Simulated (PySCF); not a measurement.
## H$_{4}$NSi (charge 1, multiplicity 1)

Computed with PBE0-D3(BJ)/def2-TZVP run with PySCF 2.14.0. In this run the bonds changed from the drawn structure [NH+][SiH3].

| Property | Value |
|---|---|
| HOMO | -15.41 eV |
| LUMO | -8.15 eV |
| HOMO–LUMO gap | 7.26 eV |
| total energy | -346.2185 Ha |
| cost | roughly 10 core-seconds |

Bonded distances (Å): N1–Si2 1.636, N1–H3 1.014, N1–H4 1.014, Si2–H5 1.467, Si2–H6 1.467. Angles (°): Si2–N1–H3 123.7, Si2–N1–H4 123.7, H3–N1–H4 112.6, N1–Si2–H5 117.6, N1–Si2–H6 117.6, H5–Si2–H6 124.9.
Charge +1, spin multiplicity 1.
